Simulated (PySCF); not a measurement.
Trends in electronic spectra. Method: TDDFT CAM-B3LYP/def2-SVPD, vertical, gas phase, core orbitals frozen in the response in PySCF 2.14.0, density-fitted response routines. Geometries: GFN2-xTB; one conformer of each isolated species. Triplets are in the Tamm–Dancoff approximation. 'Strongest' means the level of largest summed f among the lowest 8 singlets; it needn't be the same kind of state in each.

Question: Rank by computed LUMO energy, lowest first.
A. `N[SiH2][SiH2][SiH3]`
B. `C=Cc1pcpc(C)p1`
C. `C[Si@@H]1[SiH2]CC[C@H]1Cl`
D. `C[SiH2]O[Si@H](C)CF`
E. `O=C(Cl)C(=O)Cl`
F. `CCO[Si@H](F)[SiH2]C`

Answer: E (-2.59 eV), B (-1.76 eV), A (0.29 eV), F (0.49 eV), C (0.83 eV), D (1.05 eV).

```json
{"SMILES": "O=C(Cl)C(=O)Cl", "LUMO (eV)": "-2.59", "strongest (eV)": "7.70", "gap (eV)": "7.89", "f (strongest)": "0.13", "f (S1)": "0.000", "S1 mainly": "H→L (95%)"}
{"SMILES": "C=Cc1pcpc(C)p1", "LUMO (eV)": "-1.76", "strongest (eV)": "4.67", "gap (eV)": "5.96", "f (strongest)": "0.30", "f (S1)": "0.008", "S1 mainly": "H→L+1 (59%)"}
{"SMILES": "N[SiH2][SiH2][SiH3]", "LUMO (eV)": "0.29", "strongest (eV)": "6.82", "gap (eV)": "9.08", "f (strongest)": "0.21", "f (S1)": "0.006", "S1 mainly": "H→L (93%)"}
{"SMILES": "CCO[Si@H](F)[SiH2]C", "LUMO (eV)": "0.49", "strongest (eV)": "7.76", "gap (eV)": "9.83", "f (strongest)": "0.09", "f (S1)": "0.011", "S1 mainly": "H→L (89%)"}
{"SMILES": "C[Si@@H]1[SiH2]CC[C@H]1Cl", "LUMO (eV)": "0.83", "strongest (eV)": "7.65", "gap (eV)": "9.61", "f (strongest)": "0.11", "f (S1)": "0.004", "S1 mainly": "H→L (71%)"}
{"SMILES": "C[SiH2]O[Si@H](C)CF", "LUMO (eV)": "1.05", "strongest (eV)": "8.41", "gap (eV)": "10.45", "f (strongest)": "0.05", "f (S1)": "0.007", "S1 mainly": "H→L+1 (41%)"}
```

H and L stand for HOMO and LUMO.

Timing: 6 timed runs behind this (TDDFT CAM-B3LYP/def2-SVPD; inputs of 6 to 18 atoms) took 11 s to 3.2 min of wall time each (median 93 s), on one thread of various AMD EPYC and Arm Neoverse processors (where recorded). Some hosts were shared, so the times are rough.
